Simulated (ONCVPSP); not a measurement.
# lanthanum: ONCV pseudisation with PBE, scalar-relativistic reference atom.

The input file (ONCVPSP 4.0.1):

```
# ATOM AND REFERENCE CONFIGURATION
# atsym  z   nc   nv     iexc    psfile
  La 57.00    9    5        4      upf
#
#   n    l    f
    1    0    2.00
    2    0    2.00
    2    1    6.00
    3    0    2.00
    3    1    6.00
    3    2   10.00
    4    0    2.00
    4    1    6.00
    4    2   10.00
    5    0    2.00
    5    1    6.00
    5    2    1.00
    6    0    1.50
    6    1    0.50
#
# PSEUDOPOTENTIAL AND OPTIMIZATION
# lmax
    3
#
#   l,   rc,      ep,       ncon, nbas, qcut
    0    2.75    0.00    3    7    5.40
    1    3.50    0.00    4    8    3.40
    2    3.85    0.00    4    8    3.20
    3    4.00    0.08    3    7    3.00
#
# LOCAL POTENTIAL
# lloc, lpopt,  rc(5),   dvloc0
    4    5    2.30    0.00
#
# VANDERBILT-KLEINMAN-BYLANDER PROJECTORs
# l, nproj, debl
    0    2    3.10
    1    2    2.50
    2    1    1.10
    3    3    3.20
#
# MODEL CORE CHARGE
# icmod, fcfact, rcfact
    0    0.00    0.00
#
# LOG DERIVATIVE ANALYSIS
# epsh1, epsh2, depsh
   -3.00    5.00    0.02
#
# OUTPUT GRID
# rlmax, drl
    6.00    0.01
#
# TEST CONFIGURATIONS
# ncnf
    4
# nvcnf
#   n    l    f
    5
    5    0    2.00
    5    1    6.00
    5    2    1.00
    6    0    2.00
    6    1    0.00
#
    5
    5    0    2.00
    5    1    6.00
    5    2    1.00
    6    0    1.00
    6    1    0.00
#
    5
    5    0    2.00
    5    1    6.00
    5    2    1.00
    6    0    0.00
    6    1    0.00
#
    5
    5    0    2.00
    5    1    6.00
    5    2    0.00
    6    0    2.00
    6    1    0.00
#
```

Command:

```bash
oncvpsp.x < La.dat > La.out
```

Resulting log (shortened: citation, most of the input echo, consistency checks and plot data are left out):

```
ONCVPSP  (Optimized Norm-Conservinng Vanderbilt PSeudopotential)
scalar-relativistic version 4.0.1

#   n    l    f        energy (Ha)
    1    0    2.00    -1.4241523E+03
    2    0    2.00    -2.2672772E+02
    2    1    6.00    -2.0320095E+02
    3    0    2.00    -4.8511027E+01
    3    1    6.00    -4.0999444E+01
    3    2   10.00    -3.0210869E+01
    4    0    2.00    -9.8131864E+00
    4    1    6.00    -7.3707850E+00
    4    2   10.00    -3.8373038E+00
    5    0    2.00    -1.4512239E+00
    5    1    6.00    -8.4367311E-01
    5    2    1.00    -1.3000630E-01
    6    0    1.50    -1.4677329E-01
    6    1    0.50    -5.9367334E-02

Reference configufation results
  iterations    27
  all-electron total energy (Ha)   -8.49324207D+03

Begin loop to  construct optimized pseudo wave functions
and semi-local pseudopoentials for all angular momenta

Calculating optimized projector #   1

 for l=   0

    Fraction of norm inside rc  0.976699
    Optimizing pswf for qcut=   5.39 a_B^-1,  ecut=  14.55 Ha
    Residual kinetic energy error=  4.41D-08 Ha

    Energy error per electron        Cutoff
         Ha          eV             Ha
         0.01000     0.27211        5.82
         0.00100     0.02721        8.32
         0.00010     0.00272       10.24
         0.00001     0.00027       11.65

Calculating optimized projector #   2

 for l=   0

    Fraction of norm inside rc  0.107718
    Optimizing pswf for qcut=   5.39 a_B^-1,  ecut=  14.55 Ha
    Residual kinetic energy error=  2.44D-08 Ha

    Energy error per electron        Cutoff
         Ha          eV             Ha
         0.01000     0.27211        3.33
         0.00100     0.02721        7.35
         0.00010     0.00272        9.56
         0.00001     0.00027       11.21

Calculating optimized projector #   1

 for l=   1

    Fraction of norm inside rc  0.985431
    Optimizing pswf for qcut=   3.40 a_B^-1,  ecut=   5.77 Ha
    Residual kinetic energy error=  2.20D-05 Ha

    Energy error per electron        Cutoff
         Ha          eV             Ha
         0.01000     0.27211        3.45
         0.00100     0.02721        4.50
         0.00010     0.00272        5.37
         0.00001     0.00027        7.58

Calculating optimized projector #   2

 for l=   1

    Fraction of norm inside rc  0.096856
    Optimizing pswf for qcut=   3.40 a_B^-1,  ecut=   5.77 Ha
    Residual kinetic energy error=  7.37D-06 Ha

    Energy error per electron        Cutoff
         Ha          eV             Ha
         0.01000     0.27211        2.50
         0.00100     0.02721        3.79
         0.00010     0.00272        4.84
         0.00001     0.00027        5.71

Calculating optimized projector #   1

 for l=   2

    Fraction of norm inside rc  0.793613
    Optimizing pswf for qcut=   3.20 a_B^-1,  ecut=   5.11 Ha
    Residual kinetic energy error=  8.12D-05 Ha

    Energy error per electron        Cutoff
         Ha          eV             Ha
         0.01000     0.27211        3.25
         0.00100     0.02721        4.17
         0.00010     0.00272        5.60
         0.00001     0.00027       13.81

WARNING wellstate: localized bound state found for n= 4 l= 3
WARNING this state with energy -0.18032288
WARNING will be used for the first projector

   Wellstate for l =  3  n =  9
     eigenvalue =   3.0197
     asymptotic potential =   3.5197
     half-point radius =  6.5594

   Wellstate for l =  3  n = 12
     eigenvalue =   6.2197
     asymptotic potential =   6.7197
     half-point radius =  6.6907

Calculating optimized projector #   1

 for l=   3

    Fraction of norm inside rc  0.994507
    Optimizing pswf for qcut=   3.00 a_B^-1,  ecut=   4.51 Ha
    Residual kinetic energy error=  8.63D-03 Ha

    Energy error per electron        Cutoff
         Ha          eV             Ha
         0.01000     0.27211        4.43
         0.00100     0.02721       13.89
         0.00010     0.00272       29.18
         0.00001     0.00027       67.40

Calculating optimized projector #   2

 for l=   3

    Fraction of norm inside rc  0.235103
    Optimizing pswf for qcut=   3.00 a_B^-1,  ecut=   4.51 Ha
    Residual kinetic energy error=  1.66D-01 Ha

    Energy error per electron        Cutoff
         Ha          eV             Ha
         0.01000     0.27211        9.26
         0.00100     0.02721       20.36
         0.00010     0.00272       38.49
         0.00001     0.00027       84.65

Calculating optimized projector #   3

 for l=   3

    Fraction of norm inside rc  0.167235
    Optimizing pswf for qcut=   3.00 a_B^-1,  ecut=   4.51 Ha
    Residual kinetic energy error=  9.98D-01 Ha

    Energy error per electron        Cutoff
         Ha          eV             Ha
         0.01000     0.27211       26.47
         0.00100     0.02721       54.27

Construct Vanderbilt / Kleinmman-Bylander projectors

B matrix Hermiticity error, ll=   0
   1   2    8.6004E-05

  Orthonormal projector coefficients  3.5435E+00  3.6208E-01

B matrix Hermiticity error, ll=   1
   1   2    3.1265E-05

  Orthonormal projector coefficients -1.3206E+00  1.0553E+00

B matrix Hermiticity error, ll=   3
   1   2    2.5080E-04
   1   3   -3.6445E-04
   2   3    6.8834E-05

  Orthonormal projector coefficients  6.2815E+01  3.9988E+00 -1.0095E+00

Pseudoatom total energy  -31.586523

Diagnostic tests using Vanderbilt-Kleinman-Bylander pseudopotentials
  1 or more projectors used as specified by nproj input data

   l    rcore       rmatch      e in        delta e   norm test  slope test

   0   2.7569085   2.8406142  -1.4512239   0.0000002   1.0000877   1.0000790
   0   2.7569085   2.8406142  -0.1467733   0.0000014   1.0000233   1.0000063

   1   3.5022051   3.6085397  -0.8436731  -0.0000014   1.0001549   1.0001491
   1   3.5022051   3.6085397  -0.0593673   0.0000001   0.9999987   1.0000023

   2   3.8539784   3.9709935  -0.1300063  -0.0000002   0.9999994   1.0000008

   3   4.0187884   4.1408075  -0.1803229  -0.0000321   0.9946823   0.9946174
run_diag: lschvkbbe ERROR   2   7   3  60  3.01967713E+00  3.37130343E+00
   3   4.0187884   4.1408075   3.0196771   0.3516263   0.0714317   0.0085793
run_diag: lschvkbbe ERROR   3   8   3  60  6.21967713E+00  6.89164484E+00
   3   4.0187884   4.1408075   6.2196771   0.6719677 280.4968054   0.6707457

 Testing for bound ghosts
   n   l    E NL Schr. Eq   E Basis Diag.   E Cutoff

   1   0       -1.451224       -1.451223     25.17
   2   0       -0.146772       -0.138045     25.17

   2   1       -0.843675       -0.843674     24.93
   3   1       -0.059367       -0.051772     24.93

   3   2       -0.130007       -0.129940     17.41

       3                       -0.180172     24.20  WARNING - GHOST(-)

 Testing for highly-localized positive-energy ghosts
       l    <radius>/rc     E Basis Diag.   E Cutoff

       3        0.820102        8.382152     24.20  WARNING - GHOST(+)

       3        0.488835       12.031089     24.20  WARNING - GHOST(+)

       3        0.761669       65.441005     24.20  WARNING - GHOST(+)

Test configuration 0

   n   l     f        eae           eps        diff
   1   0  2.0000-1424.15226501
   2   0  2.0000 -226.72771774
   2   1  6.0000 -203.20095030
   3   0  2.0000  -48.51102686
   3   1  6.0000  -40.99944413
   3   2 10.0000  -30.21086872
   4   0  2.0000   -9.81318637
   4   1  6.0000   -7.37078497
   4   2 10.0000   -3.83730385
   5   0  2.0000   -1.45122386   -1.45122364    2.20D-07
   5   1  6.0000   -0.84367311   -0.84367452   -1.42D-06
   5   2  1.0000   -0.13000630   -0.13000653   -2.37D-07
   6   0  1.5000   -0.14677329   -0.14677185    1.44D-06
   6   1  0.5000   -0.05936733   -0.05936723    1.07D-07

    Total energies and differences
      AE_ref= -8.49324207D+03  AE_tst= -8.49324207D+03  dif=  0.00D+00
      PS_ref= -3.15865233D+01  PS_tst= -3.15865233D+01  dif=  2.08D-12
      PSP excitation error= -2.08D-12

Test configuration 1

   n   l     f        eae           eps        diff
   1   0  2.0000-1424.13117956
   2   0  2.0000 -226.70673945
   2   1  6.0000 -203.17998646
   3   0  2.0000  -48.48997445
   3   1  6.0000  -40.97839441
   3   2 10.0000  -30.18982646
   4   0  2.0000   -9.79216496
   4   1  6.0000   -7.34978495
   4   2 10.0000   -3.81635258
   5   0  2.0000   -1.43043826   -1.43024988    1.88D-04
   5   1  6.0000   -0.82320022   -0.82310630    9.39D-05
   5   2  1.0000   -0.11356961   -0.11361643   -4.68D-05
   6   0  2.0000   -0.13522399   -0.13519173    3.23D-05

    Total energies and differences
      AE_ref= -8.49324207D+03  AE_tst= -8.49328529D+03  dif= -4.32D-02
      PS_ref= -3.15865233D+01  PS_tst= -3.16297417D+01  dif= -4.32D-02
      PSP excitation error= -5.13D-06

Test configuration 2

   n   l     f        eae           eps        diff
   1   0  2.0000-1424.34753378
   2   0  2.0000 -226.92230502
   2   1  6.0000 -203.39558312
   3   0  2.0000  -48.70554481
   3   1  6.0000  -41.19396476
   3   2 10.0000  -30.40536611
   4   0  2.0000  -10.00745267
   4   1  6.0000   -7.56500342
   4   2 10.0000   -4.03138876
   5   0  2.0000   -1.64426872   -1.64500417   -7.35D-04
   5   1  6.0000   -1.03637706   -1.03682337   -4.46D-04
   5   2  1.0000   -0.31269927   -0.31280683   -1.08D-04
   6   0  1.0000   -0.30662357   -0.30677463   -1.51D-04

    Total energies and differences
      AE_ref= -8.49324207D+03  AE_tst= -8.49306604D+03  dif=  1.76D-01
      PS_ref= -3.15865233D+01  PS_tst= -3.14104302D+01  dif=  1.76D-01
      PSP excitation error= -6.78D-05

Test configuration 3

   n   l     f        eae           eps        diff
   1   0  2.0000-1424.60227329
   2   0  2.0000 -227.17598930
   2   1  6.0000 -203.64930187
   3   0  2.0000  -48.95911438
   3   1  6.0000  -41.44753351
   3   2 10.0000  -30.65891751
   4   0  2.0000  -10.26030449
   4   1  6.0000   -7.81771601
   4   2 10.0000   -4.28376684
   5   0  2.0000   -1.89340706   -1.89575402   -2.35D-03
   5   1  6.0000   -1.28320432   -1.28467393   -1.47D-03
   5   2  1.0000   -0.54013122   -0.54023948   -1.08D-04

    Total energies and differences
      AE_ref= -8.49324207D+03  AE_tst= -8.49266590D+03  dif=  5.76D-01
      PS_ref= -3.15865233D+01  PS_tst= -3.10097235D+01  dif=  5.77D-01
      PSP excitation error= -6.34D-04

Test configuration 4

   n   l     f        eae           eps        diff
   1   0  2.0000-1424.43289456
   2   0  2.0000 -227.01210886
   2   1  6.0000 -203.48516292
   3   0  2.0000  -48.79410556
   3   1  6.0000  -41.28252062
   3   2 10.0000  -30.49432200
   4   0  2.0000  -10.09432901
   4   1  6.0000   -7.65182574
   4   2 10.0000   -4.11831686
   5   0  2.0000   -1.72454933   -1.71921516    5.33D-03
   5   1  6.0000   -1.10992552   -1.10599011    3.94D-03
   6   0  2.0000   -0.34010961   -0.33962598    4.84D-04

    Total energies and differences
      AE_ref= -8.49324207D+03  AE_tst= -8.49305064D+03  dif=  1.91D-01
      PS_ref= -3.15865233D+01  PS_tst= -3.13961804D+01  dif=  1.90D-01
      PSP excitation error=  1.08D-03
```

The run took about 7.5 s on one core of a shared server CPU.
